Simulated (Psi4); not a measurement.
C3H11AlO2 (SMILES CO.[CH3][Al]([CH3])[OH]), singlet, at a GFN2-xTB geometry (such geometries of metal compounds can be far from the true shape).

Psi4 was given this input:
```
memory 2 GB

molecule {
0 1
Al    0.18929677    0.12891633    0.63132188
C     1.51896956    1.62291408    0.33700023
H     2.34550211    1.36806480   -0.33176518
H     1.98857536    1.87784542    1.29012695
H     1.09641415    2.56397543   -0.03328872
C     0.85310680   -1.75748340    0.83139826
H     1.16745462   -1.95218718    1.85979187
H     1.72161306   -1.97945927    0.20767708
H     0.10491458   -2.52338644    0.60485674
O    -1.22857664    0.53718078    1.38769158
H    -1.97428675    0.74894169    1.92686615
C    -1.08459475   -0.71292550   -2.15683153
O    -0.35928814    0.10924956   -1.26602412
H    -2.02300749   -0.24108237   -2.45731652
H    -1.30335105   -1.63018328   -1.61636456
H    -0.48978341   -0.94867374   -3.04285665
H    -0.11687441    0.95375906   -1.65765320
}

set {
  basis sto-3g
}

energy('b3lyp')
print_variables()
```

Q: What total energy does B3LYP/STO-3G run with Psi4 1.11 give?

A: -507.4168 Eh

Q: What dipole moment does B3LYP/STO-3G give?

A: 4.57 D

Q: Predict the number of basis functions from B3LYP/STO-3G.

A: 45

Q: Estimate the nuclear repulsion energy that B3LYP/STO-3G returns for this input.

A: 316.2422 Eh
